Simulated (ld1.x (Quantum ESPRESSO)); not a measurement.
# Ac: TM pseudisation with LDA (PZ), scalar-relativistic reference atom.

actinium, norm-conserving Troullier–Martins (Kleinman–Bylander form), made with ld1.x (Quantum ESPRESSO) 7.5 (LDA (PZ), scalar-relativistic). Core [Rn], reference 6d1 7s2 7p0. Waves: 7s (bound): rc 3.20 bohr; 7p (bound, empty): rc 3.20 bohr; 5f channel at -0.15 Ry: rc 3.80 bohr; 6d (bound): rc 4.20 bohr. Local part: the d channel. Core correction: none.

Poles of the logarithmic derivatives, all-electron (AE) and pseudo (PS). s: poles at 0.3, 3.3 (AE) and -0.5, 0.3, 2.8 (PS) Ry. p: poles at -1.5, 1.0, 4.3 (AE) and 0.1, 1.5 (PS) Ry. d: poles at 0.0, 2.3 (AE) and 0.0, 2.2 (PS) Ry. f: poles at 0.0, 1.6, 4.4 (AE) and 0.0, 2.0 (PS) Ry. Test radius 4.56 bohr.

- Cutoffs needed: 8 Ry and 15 Ry (the cutoffs (Ry, on a coarse ladder) from which the occupation-weighted sum of valence levels, in a spherical-Bessel basis at the reference potential, stays within 10 and 1 mRy of its value at 400 Ry) The cutoffs count occupied waves only; the empty 7p level needs 21 Ry at the loose tolerance.
- Ghost test: ghost states, extra bound levels that the all-electron valence spectrum of the same l lacks: p at -148.3 eV, s at -7.2 eV; a true bound ghost makes a file unfit for plane-wave use (spherical-Bessel basis up to 400 Ry, 20 bohr box)
- Largest excitation error: +402 meV (all-electron minus pseudo) for 6d0 7s2 7p1, out of 7 test configurations

Run time: the calculation behind this took 2.2 s of wall time on one thread (processor not recorded).
